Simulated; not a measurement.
A set of 12 reactions (ligand exchange), with CCSD(T)/CBS values in kJ/mol:

```json
{"reaction": "`COB(F)[SiH2]F` + `BN[SiH3]` → `BN([SiH3])[SiH2]F` + `COBF`", "ΔE": "-92.7"}
{"reaction": "`[GaH2][SnH3]` + `CNC` → `C[N](C)[GaH2]` + `[SnH4]`", "ΔE": "-4.3"}
{"reaction": "`BSC(=C)[SiH3]` + `CO[SiH](O)F` → `CO[SiH](F)O[SiH3]` + `BSC=C`", "ΔE": "-102.3"}
{"reaction": "`F/C=C/[SiH3]` + `CB(O)F` → `CB(F)O[SiH3]` + `C=CF`", "ΔE": "-77.2"}
{"reaction": "`F[CH2][AlH][GeH3]` + `[CH3][Al]([OH])[F]` → `[CH3][Al]([F])[O][GeH3]` + `F[CH2][AlH2]`", "ΔE": "-0.2"}
{"reaction": "`O=[CH][GaH2]` + H–F → `[F][GaH2]` + `C=O`", "ΔE": "-118.9"}
{"reaction": "`BB[SiH3]` + `BO` → `BOB[SiH3]` + BH₃", "ΔE": "-87.3"}
{"reaction": "`C[SiH](F)N[SiH](O)O` + H–F → `C[SiH](F)F` + `N[SiH](O)O`", "ΔE": "-73.6"}
{"reaction": "`BC(B)=C` + `NCS` → `BSCN` + `BC=C`", "ΔE": "-93.2"}
{"reaction": "`[SiH3][Sb]([SiH3])[Cl]` + `C[SiH](O)O` → `C[SiH](O)O[SiH3]` + `[SiH3][SbH][Cl]`", "ΔE": "-60.9"}
{"reaction": "`N[SiH](O)S[SiH3]` + `BN[SiH3]` → `BN([SiH3])[SiH3]` + `N[SiH](O)S`", "ΔE": "23.5"}
{"reaction": "`O[SiH2][AsH2]` + H–F → `O[SiH2]F` + `[AsH3]`", "ΔE": "-126.1"}
```

Calculated with an electronic-structure code (gas phase, PBE0-D4/def2-TZVP geometries, no zero-point term in ΔE). CCSD(T)/CBS adds triple-zeta CCSD(T) − MP2 to the extrapolated MP2 energy (def2 sets, frozen cores). This one scheme is used for every species. DFT in def2-TZVPP. B3LYP here is the variant with VWN-RPA as its local correlation; programs differ in this. def2 core potentials past Kr. For As, Ga, Ge, Sb, Sn outer-core shells are correlated without core-valence functions, which leaves a few kJ/mol of doubt a bond. Scalar relativity is left out up to krypton. One conformer a species, not always the lowest.

Problem. Give the mean, mean absolute and largest difference (level minus CCSD(T)/CBS, kJ/mol) for: PBE-D4, r2SCAN-D4, PBE0-D4, B3LYP-D4, ωB97X-V, PBE, r2SCAN, B3LYP, CCSD/def2-TZVPP, CCSD(T)/def2-TZVPP, SCS-MP2/def2-QZVPP, HF/CBS(def2), MP2/CBS(def2), CCSD/CBS(def2). (Estimate.)

Solution. The program gave:
```csv
level,mean,mean absolute,largest
PBE-D4,11.7,13.4,29.6
r2SCAN-D4,1.4,5.9,19.5
PBE0-D4,8.2,8.9,18.1
B3LYP-D4,-1.0,3.7,8.3
ωB97X-V,-1.6,4.2,-11.1
PBE,10.5,13.3,30.2
r2SCAN,1.1,6.3,19.8
B3LYP,-3.0,7.9,-17.1
CCSD/def2-TZVPP,-4.4,4.8,-10.3
CCSD(T)/def2-TZVPP,-2.6,2.9,-7.3
SCS-MP2/def2-QZVPP,-6.8,7.3,-15.0
HF/CBS(def2),-18.9,23.8,-36.8
MP2/CBS(def2),-1.0,3.0,-9.0
CCSD/CBS(def2),-1.8,3.1,-5.5
```

The largest T1 diagnostic in the set is 0.017, for `O=[CH][GaH2]` (customary mark 0.02).

CCSD(T)/CBS is a level of theory with its own doubt, and the functionals carry their triple-zeta basis error, so these figures describe this set and don't rank the functionals.

Wall-clock times of runs on species here (2 to 15 atoms): PBE-D4/def2-TZVPP single point (45 runs), 0.2 to 4 s each on 2 to 4 threads, plus one NVIDIA H100 GPU for 3 of the runs; r2SCAN-D4/def2-TZVPP single point (45 runs), 0.5 to 8 s each on 2 to 4 threads, plus one NVIDIA H100 GPU for 3 of the runs; MP2/def2-QZVPP single point (36 runs), 4.2 to 39 s each on 2 to 4 threads, plus one NVIDIA H100 GPU for 3 of the runs; PBE0-D4/def2-TZVP vibrational analysis (37 runs), 1.2 s to 3.7 min each on 2 to 4 threads. They ran on various AMD EPYC, Arm Neoverse and Intel Xeon processors (where recorded). Some hosts and some GPUs were shared, so the times are rough. The program was a development build.
